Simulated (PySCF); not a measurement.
**Bond curve of ThSe**

Set-up: basis Th ANO-RCC-VDZP, Se ANO-RCC-VDZP; spin-free X2C with a Gaussian nucleus; PySCF 2.14. Energies in eV from Th (6d2 7s2) + Se in their ground configurations at the same level. State: singlet, about 0.2 electrons in the 5f shell (Mulliken).

All columns are PBE0. A positive dipole means Th(−)Se(+).

| R (Å) | E (eV) | μ (D) | Mulliken charge on Th (basis-dependent) | HOMO (eV) | LUMO (eV) | Mayer bond order | ⟨S²⟩ |
| --- | --- | --- | --- | --- | --- | --- | --- |
| 2.156 | -3.617 | -2.90 | -0.08 | -4.65 | -2.03 | 2.99 | 0.00 |
| 2.256 | -4.739 | -3.46 | 0.00 | -4.75 | -2.17 | 2.86 | 0.00 |
| 2.357 | -5.348 | -4.01 | 0.07 | -4.85 | -2.32 | 2.75 | 0.00 |
| 2.432 | -5.559 | -4.41 | 0.12 | -4.93 | -2.44 | 2.68 | 0.00 |
| 2.507 | -5.613 | -4.81 | 0.16 | -5.00 | -2.55 | 2.61 | 0.00 |
| 2.582 | -5.547 | -5.20 | 0.21 | -5.08 | -2.66 | 2.56 | 0.00 |
| 2.683 | -5.324 | -5.70 | 0.26 | -5.18 | -2.80 | 2.49 | 0.00 |
| 2.808 | -4.900 | -6.29 | 0.31 | -5.29 | -2.97 | 2.42 | 0.00 |
| 2.958 | -4.274 | -6.95 | 0.36 | -5.41 | -3.14 | 2.36 | 0.00 |
| 3.159 | -3.370 | -7.74 | 0.41 | -5.53 | -3.34 | 2.29 | 0.00 |

A fit through these points gives, at Re = 2.500 Å, μ = -4.77 D and dμ/dR = -5.22 D/Å; the reduced mass is 59.44 u.

Question: How strong is the fundamental in the double-harmonic approximation, I = 42.26·(dμ/dR)²/μred km/mol?

Answer: I = 42.26·(-5.22)²/59.44 = 19.4 km/mol at PBE0.

Spin–orbit coupling is left out, which matters for elements this heavy, above all for dissociation energies.
